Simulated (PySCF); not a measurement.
Gas-phase reaction: 2 Ga(CH₃)₂Cl = 2 GaH + C₄H₈ (1-butene) + 2 HCl

Method: PySCF energies plus ideal-gas RRHO corrections (1 bar). S°(298 K) at PBE0/def2-TZVP differs from the NASA 1993 table for C₄H₈ (1-butene) (-15 J/mol/K); whether the harmonic model or the table's entry is off was not settled. † marks an energy on the PBE0/def2-TZVP geometry and frequencies; other levels use their own. CCSD(T) freezes the core. 6-31G* has spherical d functions here. All species are closed-shell singlets. B3LYP is the form with VWN-RPA correlation. Ga: all electrons, no relativistic terms. Methyl groups turn as free rotors in Ga(CH₃)₂Cl. Ga(CH₃)₂Cl, GaH: computed as isolated molecules; such fragments, hydroxides, amides, oligomers or adducts are transient or little studied in the gas. CCSD(T) isn't extrapolated to the basis-set limit. The harmonic model lacks anharmonicity and excited electronic states, which grow with temperature; levels with a mode under 35 cm⁻¹ are left out. Internal rotation in C₄H₈ (1-butene) is treated as a harmonic vibration of one conformer, which makes the entropy rough.

ΔH° and ΔS° at 298 K: B3LYP/6-31G* 576 kJ, 356 J/K; B3LYP/def2-TZVP† 563 kJ, 356 J/K; BLYP/def2-TZVP† 526 kJ, 356 J/K; CCSD(T)/def2-SVP† 585 kJ, 356 J/K; HF/def2-TZVP† 561 kJ, 356 J/K.

### Question
With the heat capacities included, give log10 K (1 bar) at 500, 1000, 1200, 1400, 2000 K from B3LYP/6-31G*, B3LYP/def2-TZVP†, BLYP/def2-TZVP†, CCSD(T)/def2-SVP†, HF/def2-TZVP†.

### Answer
| T (K) | B3LYP/6-31G* | B3LYP/def2-TZVP† | BLYP/def2-TZVP† | CCSD(T)/def2-SVP† | HF/def2-TZVP† |
|---|---|---|---|---|---|
| 500 | -41.5 | -40.2 | -36.4 | -42.6 | -40.0 |
| 1000 | -11.5 | -10.9 | -9.0 | -12.1 | -10.8 |
| 1200 | -6.5 | -6.0 | -4.5 | -7.0 | -6.0 |
| 1400 | -3.0 | -2.6 | -1.2 | -3.4 | -2.5 |
| 2000 | 3.4 | 3.6 | 4.6 | 3.0 | 3.7 |
